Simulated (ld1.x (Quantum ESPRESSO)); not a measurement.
# Logarithmic derivatives: Ac, PAW

```
Element                 : Ac (Z = 89)
Generator               : ld1.x (Quantum ESPRESSO) 7.5
Type                    : PAW
Functional              : PBE
Relativity              : scalar-relativistic
Frozen core             : [Xe] 4f14 5d10
Valence charge          : 11
Reference configuration : 6s2 6p6 6d1 7s2 7p0
Partial waves           : 6s (bound): rcut 2.30, rcutus 3.00 bohr; 7s (bound): rcut 2.30, rcutus 3.00 bohr; 6p (bound): rcut 3.15, rcutus 3.50 bohr; 7p (bound, empty): rcut 3.15, rcutus 3.50 bohr; 6d (bound): rcut 3.50, rcutus 3.75 bohr; 6d channel at 1.1 Ry: rcut 3.50, rcutus 3.75 bohr; 5f channel at 0.3 Ry: rcut 3.10, rcutus 3.35 bohr; 5f channel at 1.5 Ry: rcut 3.10, rcutus 3.35 bohr
Local potential         : all-electron potential smoothed inside 3.00 bohr (lloc = -1)
Core correction         : Bessel-smoothed model core, default radius (core density twice the valence density)
Augmentation charge     : BESSEL, radius 2.25 bohr
```

The phase is arctan(r·u′/u) with u = r·R(r), unwrapped; energies in Ry, scanned from -5 to 5 Ry. A pole is an energy at which the radial function vanishes at the test radius. The pseudo phase is shifted by a multiple of π to meet the all-electron one at the reference energy, and phase errors are pseudo minus all-electron; the curves can meet again beyond the range given. Levels narrower than the energy grid can be missing from the lists of poles.

```
channel  radius (bohr)  reference energy (Ry)  poles, all-electron       poles, pseudo  unbroken range about the reference energy with phases within 0.05 rad  phase error 1 Ry above the reference energy (rad)
      s           4.03                  -0.29    -2.97, 0.71, 4.87         -2.97, 0.71                                                              below 2.3                                             +0.000
      p           4.03                  -0.09          -1.43, 1.69  -1.80, -1.44, 1.51                                                            -1.5 to 2.4                                             -0.029
      d           4.03                  -0.17           0.22, 3.31          0.22, 3.54                                                              below 4.3                                             +0.000
      f           4.03                   0.30           0.08, 2.20          0.09, 2.23                                                             0.1 to 3.0                                             +0.001
```

The ghost test of this file was not conclusive. Its overlap operator is not positive definite in a basis up to 400 Ry (lowest eigenvalue p -0.29, d -0.09), so the file is unfit for use: the generalised eigenproblem breaks down once the basis is large enough, and its test numbers describe a broken file.

Phases in the f channel:

```json
{"E (Ry)": "-5.00", "all-electron": "1.462", "pseudo": "1.462"}
{"E (Ry)": "-4.48", "all-electron": "1.457", "pseudo": "1.457"}
{"E (Ry)": "-3.96", "all-electron": "1.450", "pseudo": "1.450"}
{"E (Ry)": "-3.44", "all-electron": "1.442", "pseudo": "1.442"}
{"E (Ry)": "-2.92", "all-electron": "1.431", "pseudo": "1.432"}
{"E (Ry)": "-2.40", "all-electron": "1.418", "pseudo": "1.419"}
{"E (Ry)": "-1.88", "all-electron": "1.401", "pseudo": "1.402"}
{"E (Ry)": "-1.36", "all-electron": "1.375", "pseudo": "1.377"}
{"E (Ry)": "-0.84", "all-electron": "1.332", "pseudo": "1.335"}
{"E (Ry)": "-0.32", "all-electron": "1.215", "pseudo": "1.228"}
{"E (Ry)": "0.20", "all-electron": "-1.769", "pseudo": "-1.768"}
{"E (Ry)": "0.72", "all-electron": "-2.265", "pseudo": "-2.257"}
{"E (Ry)": "1.24", "all-electron": "-4.176", "pseudo": "-4.173"}
{"E (Ry)": "1.76", "all-electron": "-4.601", "pseudo": "-4.600"}
{"E (Ry)": "2.28", "all-electron": "-4.727", "pseudo": "-4.720"}
{"E (Ry)": "2.80", "all-electron": "-4.826", "pseudo": "-4.800"}
{"E (Ry)": "3.32", "all-electron": "-5.010", "pseudo": "-4.891"}
{"E (Ry)": "3.84", "all-electron": "-6.566", "pseudo": "-5.083"}
{"E (Ry)": "4.36", "all-electron": "-7.622", "pseudo": "-6.061"}
{"E (Ry)": "4.88", "all-electron": "-7.761", "pseudo": "-7.413"}
```

Timing: the run behind this took 2.7 s of wall time on one thread (processor not recorded).
